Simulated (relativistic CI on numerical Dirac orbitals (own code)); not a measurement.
Radial Dirac CI calculation of Lr³⁺.

Command:

```sh
python run_levels.py task.json out
```

Input:

```
atom Lr  Z=103  charge=3  electrons=100
nucleus A=266  rms_radius_fm=5.9465
hamiltonian dirac-coulomb  breit=on  qed=on  c_scale=1
orbitals kli  potential=per-configuration
slater_scale 1
correlation none
mixing on
grid step=0.0125 r_max=80.9
scf mixing=0.4 start=green max_iterations=70 tolerance=2e-08 node_fill=5
configurations
  [Rn] 5f14
  [Rn] 5f13 7s
  [Rn] 5f13 6d
  [Xe] 4f14 5d10 5f14 6s2 6p5 6d
  [Rn] 5f13 7p
end
```

Output:

```
SCF 1: [Rn] 5f14
 iter      energy (Ha)   residual   last orbital (Ha)
    1    -37618.461729   4.31e+00     -4.62827
    2    -37701.814290   1.49e+00     -2.56540
    3    -37702.394156   5.35e-01     -2.11767
    4    -37704.767393   3.81e-01     -2.15238
    5    -37703.946440   1.12e-01     -2.04631
    6    -37703.714238   3.45e-02     -2.02058
    7    -37703.565598   1.79e-02     -2.00391
    8    -37703.629612   7.72e-04     -2.01080
    9    -37703.629895   3.46e-04     -2.01103
   10    -37703.629238   1.20e-04     -2.01087
   11    -37703.628973   3.23e-05     -2.01082
   12    -37703.628876   1.62e-06     -2.01080
   13    -37703.628868   1.53e-06     -2.01080
   14    -37703.628872   1.55e-08     -2.01080
SCF 2: [Rn] 5f13 7s
 iter      energy (Ha)   residual   last orbital (Ha)
    1    -37623.270271   4.21e+00     -1.97561
    2    -37701.317564   1.51e+00     -1.28399
    3    -37702.066535   5.17e-01     -1.08871
    4    -37704.271228   3.59e-01     -1.05165
    5    -37703.463156   1.10e-01     -1.01746
    6    -37703.099117   3.13e-02     -0.99845
    7    -37703.158703   1.11e-02     -0.99974
    8    -37703.216286   7.28e-03     -1.00059
    9    -37703.193681   3.46e-04     -0.99975
   10    -37703.195029   1.08e-04     -0.99979
   11    -37703.194735   2.09e-06     -0.99977
   12    -37703.194728   4.70e-07     -0.99977
   13    -37703.194729   1.12e-08     -0.99977
SCF 3: [Rn] 5f13 6d
 iter      energy (Ha)   residual   last orbital (Ha)
    1    -37621.916525   4.22e+00     -2.67679
    2    -37701.291011   1.51e+00     -1.32761
    3    -37702.055426   5.22e-01     -1.03783
    4    -37704.244295   3.64e-01     -1.02365
    5    -37703.452113   1.10e-01     -0.97064
    6    -37703.083337   2.87e-02     -0.94663
    7    -37703.140163   9.88e-03     -0.95042
    8    -37703.182566   3.41e-03     -0.95261
    9    -37703.171673   2.16e-04     -0.95176
   10    -37703.172488   6.32e-05     -0.95183
   11    -37703.172315   3.19e-06     -0.95181
   12    -37703.172306   1.52e-07     -0.95181
   13    -37703.172306   5.16e-09     -0.95181
SCF 4: [Xe] 4f14 5d10 5f14 6s2 6p5 6d
 iter      energy (Ha)   residual   last orbital (Ha)
    1    -37617.904367   4.31e+00     -2.67679
    2    -37700.546902   1.50e+00     -1.31219
    3    -37701.180030   5.32e-01     -1.03103
    4    -37703.480159   3.88e-01     -1.01635
    5    -37702.660973   1.15e-01     -0.96059
    6    -37702.287698   2.55e-02     -0.93696
    7    -37702.323571   1.27e-02     -0.93992
    8    -37702.377274   3.83e-03     -0.94249
    9    -37702.369127   1.18e-03     -0.94196
   10    -37702.366025   1.22e-04     -0.94163
   11    -37702.365801   4.20e-05     -0.94161
   12    -37702.365685   1.46e-06     -0.94160
   13    -37702.365681   7.84e-08     -0.94160
   14    -37702.365681   2.73e-08     -0.94160
   15    -37702.365681   1.87e-08     -0.94160
SCF 5: [Rn] 5f13 7p
 iter      energy (Ha)   residual   last orbital (Ha)
    1    -37623.326505   4.20e+00     -1.28655
    2    -37701.033146   1.51e+00     -0.89202
    3    -37701.815708   5.16e-01     -0.78098
    4    -37703.974588   3.44e-01     -0.75006
    5    -37703.153860   1.00e-01     -0.73338
    6    -37702.787332   3.99e-02     -0.72183
    7    -37702.889916   6.23e-03     -0.72229
    8    -37702.927619   5.70e-03     -0.72207
    9    -37702.911401   9.82e-05     -0.72179
   10    -37702.911417   6.24e-05     -0.72177
   11    -37702.911205   5.45e-07     -0.72177
   12    -37702.911213   3.07e-06     -0.72177
   13    -37702.911205   9.17e-08     -0.72177
   14    -37702.911206   6.42e-09     -0.72177
orbital energies (Ha): 5p3/2 -11.4146  5d3/2 -6.9321  5d5/2 -6.3329  6s -3.5938  5f5/2 -1.4456  5f7/2 -1.3600  6p1/2 -2.6590  6p3/2 -2.0108
configuration averages (Ha): Dirac-Coulomb, Breit, QED
  5f14 6p6                    -37703.628872   56.826548   41.083220
  5f13 6p6 7s                 -37703.194729   56.831208   41.085613
  5f13 6p6 6d                 -37703.172306   56.830422   41.084238
  5f14 6p5 6d                 -37702.365681   56.821056   41.082269
  5f13 6p6 7p                 -37702.911206   56.830970   41.084538
levels: no., configuration, term, J, E (cm-1), weight
   1 5f14 6p6               1S   0                0.0  1.00
   2 5f13 6p6 6d            3P*  2            76258.0  0.80
   3 5f13 6p6 6d            3H*  5            81295.9  0.53
   4 5f13 6p6 6d            3F*  3            83506.0  0.30
   5 5f13 6p6 7s            3F*  4            83746.0  0.73
   6 5f13 6p6 7s            1F*  3            86697.3  0.37
   7 5f13 6p6 6d            3G*  4            87428.9  0.35
   8 5f13 6p6 6d            3H*  6            89979.0  1.00
   9 5f13 6p6 6d            1D*  2            91684.2  0.53
  10 5f13 6p6 6d            3P*  1            93180.8  0.68
  11 5f13 6p6 6d            3F*  4            95905.3  0.57
  12 5f13 6p6 6d            1F*  3            96514.6  0.40
  13 5f13 6p6 6d            3G*  5            97051.7  0.86
  14 5f13 6p6 6d            3H*  4           107051.7  0.83
lowest total energy -37605.719105 Ha
end: converged
```

Against the reference input this run has: node fill of the KLI weights 5. The reference run ends at -37606.938613 Ha with Breit and QED terms. The iteration limit was 70 against 150. This setting is bad on purpose; its numbers may not be properties of the ion.

With so few configurations and no correlation, terms lie too far apart (by 10 to 50 % or more near neutrality), their order can be wrong, and levels of other configurations are missing. Levels that differ in their count of f electrons can be misplaced by tens of thousands of cm⁻¹.

Run time about 0.83 s of CPU on one thread of Neoverse-V1 (shared host).
